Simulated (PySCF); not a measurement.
**What settings do to a single point of Tl(SH)3**

The sound run of Tl(SH)3 (singlet) uses PySCF 2.14.0, RKS PBE, Tl def2-SVP with ECP60, S def2-SVP, H def2-SVP; non-relativistic Hamiltonian with scalar-relativistic core potentials where named; density fitting; no spin-orbit coupling, grid (50, 194), threshold 1e-8 Eh and 55 cycles, at the relaxed geometry:

```xyz
7

Tl    0.7119   -0.1954    0.1751
S    -0.5969    0.3333    2.2359
H    -1.7228    0.6049    1.5142
S    -0.4042   -0.3709   -2.0615
H    -1.6404   -0.1565   -1.5272
S     3.1672   -0.5838    0.3343
H     3.2493   -0.8582   -0.9995
```

There Tl1 has a Mulliken charge of 0.33 e and the dipole about the centre of mass is 1.52 D. Each run below changes one thing and starts from free metal ions and neutral atoms unless it says otherwise; with 55 cycles, smearing, a level shift and second-order steps follow where DIIS fails, and their cycles count. Energy shifts count from the sound run.

```
                                                       change        outcome  cycles  energy shift (eV)  largest force component (eV/Å)  charge on Tl1 (e)  dipole about the centre of mass (D)
                                       all coordinates × 1.12      converged      12               1.51                            2.62               0.39                                 1.42
                                               grid (40, 110)      converged      11             0.0104                            0.10               0.33                                 1.53
                                                cycle limit 3  not converged       3                  –                               –                  –                                    –
                                             threshold 0.0001      converged       7             0.0005                            0.06               0.33                                 1.58
start from a density of up to 30 smeared cycles (not counted)      converged       8             0.0000                            0.02               0.33                                 1.52
```

Q: How does the run with this change end: H3 put 0.5 Å from Tl1, limit 95 cycles?

A: outcome converged, cycles 12, energy shift (eV) 154.99, largest force component (eV/Å) 732.60, charge on Tl1 (e) -0.16, dipole about the centre of mass (D) 2.94.

Unsound on purpose, so not properties of the compound: H3 put 0.5 Å from Tl1, limit 95 cycles.

Forces carry noise of the integration grid, about 0.01 to 0.03 eV/Å.

Time and hardware: 8 timed runs behind this (inputs of 7 atoms; 1 unconverged or failed) lasted 1.3 s to 3.8 min of wall time each (median 5.9 s), on 2 threads of Arm Neoverse N1. The hosts were shared with other jobs.
